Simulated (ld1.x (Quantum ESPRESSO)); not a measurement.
**Cutoff test, Cm, TM**

```json
{"Element": "Cm", "Generator": "ld1.x (Quantum ESPRESSO) 7.5", "Type": "norm-conserving Troullier–Martins (Kleinman–Bylander form)", "Functional": "PBE", "Relativity": "scalar-relativistic", "Frozen core": "[Xe] 4f14 5d10", "Valence charge": "18", "Reference configuration": "5f7 6s2 6p6 6d1 7s1 7p0 (charge +1)", "Partial waves": "6s (bound): rc 1.45 bohr; 6p (bound): rc 2.45 bohr; 6d (bound): rc 2.25 bohr; 5f (bound): rc 1.25 bohr", "Local potential": "all-electron potential smoothed inside 2.00 bohr (lloc = -1)", "Core correction": "none"}
```

Occupied shells without a wave of their own: 7s. They enter only through the test configuration that unscreens the potential.

The pseudo-atom Hamiltonian at the reference potential is diagonalised in spherical Bessel functions j_l(qr) that vanish at 20 bohr, with q² up to the cutoff. All-electron valence levels (Ry): 6s -4.5927, 7s -0.7267, 6p -2.3797, 7p -0.4027, 6d -0.5755, 5f -0.9712.

How do the lowest levels (Ry) of each channel move with the cutoff, and are there ghosts?

| cutoff (Ry) | s #1 | s #2 | s #3 | p #1 | p #2 | p #3 | d #1 | f #1 | Σ f·Δε (mRy) |
| --- | --- | --- | --- | --- | --- | --- | --- | --- | --- |
| 8 | -3.7913 | -0.5986 | -0.1865 | -2.3510 | -0.4002 | -0.1291 | -0.5618 | -0.0810 | 8140.1 |
| 15 | -4.3014 | -0.6689 | -0.2040 | -2.3754 | -0.4082 | -0.1318 | -0.5747 | -0.0823 | 6880.9 |
| 30 | -4.5505 | -0.7122 | -0.2145 | -2.3795 | -0.4083 | -0.1319 | -0.5755 | -0.0848 | 6296.2 |
| 45 | -4.5666 | -0.7146 | -0.2151 | -2.3797 | -0.4084 | -0.1319 | -0.5755 | -0.1025 | 6137.1 |
| 70 | -4.5908 | -0.7186 | -0.2160 | -2.3797 | -0.4084 | -0.1319 | -0.5755 | -0.5637 | 2856.3 |
| 100 | -4.5918 | -0.7188 | -0.2161 | -2.3797 | -0.4084 | -0.1319 | -0.5755 | -0.9134 | 406.2 |
| 160 | -4.5927 | -0.7190 | -0.2161 | -2.3797 | -0.4084 | -0.1319 | -0.5755 | -0.9709 | 1.4 |
| 230 | -4.5928 | -0.7190 | -0.2161 | -2.3797 | -0.4084 | -0.1319 | -0.5755 | -0.9711 | 0.3 |
| 400 | -4.5928 | -0.7190 | -0.2161 | -2.3797 | -0.4084 | -0.1319 | -0.5755 | -0.9711 | 0.0 |

Result: no extra level below or beside the all-electron valence levels (s, p, d, f tested); 10 mRy is reached at 160 Ry and 1 mRy at 180 Ry.

The calculation behind this took 2.7 s (wall time) on one thread (processor not recorded).
